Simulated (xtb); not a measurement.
C$_{5}$H$_{13}$AlO, singlet, dimethylaluminium isopropoxide, at the GFN2-xTB geometry of its triplet state, not relaxed for the singlet. The gap and energy are therefore not those of the singlet's own equilibrium structure.

Here is a job for xtb.
```
$ xtb mol.xyz --gfn 2 --chrg 0 --uhf 0 --json

# file mol.xyz
20

Al     0.75514463     0.19281173     1.26398557
C     -1.02656718    -0.28478633     2.43658849
H     -0.95638558    -1.36738803     2.46589890
H     -1.95237655     0.02441589     1.96536206
H     -0.92354537     0.13693308     3.42798529
C     -0.07994000     2.20347045     1.45896135
H      0.62461141     2.76590075     0.85476590
H     -0.03538247     2.51278945     2.49505334
H     -1.08286261     2.29369068     1.05789131
O      0.60861867    -0.36009541    -0.29904429
C      0.37426950    -0.77680375    -1.60864576
C      0.12575951     0.43350758    -2.50794583
C     -0.81366965    -1.73723137    -1.64909329
H      1.27192093    -1.30617866    -1.96488046
H     -0.76152008     0.96339275    -2.16834867
H     -0.01578771     0.11836922    -3.53882438
H      0.97475283     1.11122124    -2.45582948
H     -0.62460241    -2.58413830    -0.99350899
H     -1.70833104    -1.22437101    -1.30281581
H     -0.97543379    -2.09936565    -2.66139668
```

### Question
What does this run give for the dipole moment, total energy, HOMO-LUMO gap, partial charges in atom order?

### Answer

dipole moment: 1.24 D
total energy: -44.882141 Ry
HOMO-LUMO gap: 0.77 eV
partial charges in atom order: Al1 0.38, C2 -0.20, H3 0.02, H4 0.04, H5 0.04, C6 -0.20, H7 0.02, H8 0.04, H9 0.04, O10 -0.37, C11 0.13, C12 -0.12, C13 -0.12, H14 0.02, H15 0.05, H16 0.04, H17 0.05, H18 0.05, H19 0.05, H20 0.04
